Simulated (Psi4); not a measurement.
Someone meant to run M06/STO-3G (Psi4 1.11) on Cl$_{2}$Sn, charge -1, doublet, geometry from GFN2-xTB (such geometries of metal compounds can be far from the true shape) (a state made from the parent by changing its charge; the spin is typed, not shown lowest) (all electrons, no relativity) (a gas-phase anion, which may not be bound at this level).

Input for Psi4:
```
memory 2 GB

molecule {
-1 2
  Sn    0.01076359   -0.01024665    0.63912643
  Cl    1.23230621    1.55893049   -0.93616015
  Cl   -1.26396382   -1.52879329   -0.94362347
}

set basis sto-3g
set reference uks
set scf_type pk

energy('m60')
print_variables()
```

It wrote (shortened):

```
Traceback (most recent call last):
  File "psi4", line 375, in <module>
  File "<string>", line 25, in <module>
  File "site-packages/psi4/driver/driver.py", line 461, in energy
  File "site-packages/psi4/driver/task_planner.py", line 255, in task_planner
  File "site-packages/psi4/driver/driver_util.py", line 222, in negotiate_derivative_type
  File "site-packages/psi4/driver/driver_util.py", line 358, in highest_analytic_derivative_available

psi4.driver.p4util.exceptions.MissingMethodError: Method=m60 is not available for any derivative level. Did you mean? mp2 mp3 mp4 mp5 mp6 mp7 mp8 mp9 mp10 mp20 mp30 mp40 mp50 ci60 mp60 mp61 mp62 mp63 mp64 mp65 mp66 mp67 mp68 mp69 mp70 mp80 mp90 m06l ms0 ms1 ms2 mvs m05 m06 m11

Printing out the relevant lines from the Psithon --> Python processed input file:
    """)
    core.IO.set_default_namespace("")
    core.set_global_option("BASIS", "sto-3g")
    core.set_global_option("REFERENCE", "uks")
    core.set_global_option("SCF_TYPE", "pk")
--> energy('m60')
    print_variables()

!----------------------------------------------------------------------------------!
!                                                                                  !
!  Method=m60 is not available for any derivative level. Did you mean? mp2 mp3 mp4 !
!     mp5 mp6 mp7 mp8 mp9 mp10 mp20 mp30 mp40 mp50 ci60 mp60 mp61 mp62 mp63 mp64   !
!     mp65 mp66 mp67 mp68 mp69 mp70 mp80 mp90 m06l ms0 ms1 ms2 mvs m05 m06 m11     !
!                                                                                  !
!----------------------------------------------------------------------------------!
```

Problem. Find the mistake and give the fix.

Solution. The functional is misspelt as m60. The program stops before any SCF cycle: `psi4.driver.p4util.exceptions.MissingMethodError: Method=m60 is not available for any derivative level. Did you mean? mp2 mp3 mp4 mp5 mp6 mp7 mp8 mp9 mp10 mp20 mp30 mp40 mp50 ci60 mp60 mp61 mp62 mp63 mp64 mp65 mp66 mp67 mp68 mp69 mp70 mp80 mp90 m06l ms0 ms1 ms`. Mend: type m06.
```diff
-energy('m60')
+energy('m06')
 print_variables()
```
The mended run converges to -6875.62913 Eh.
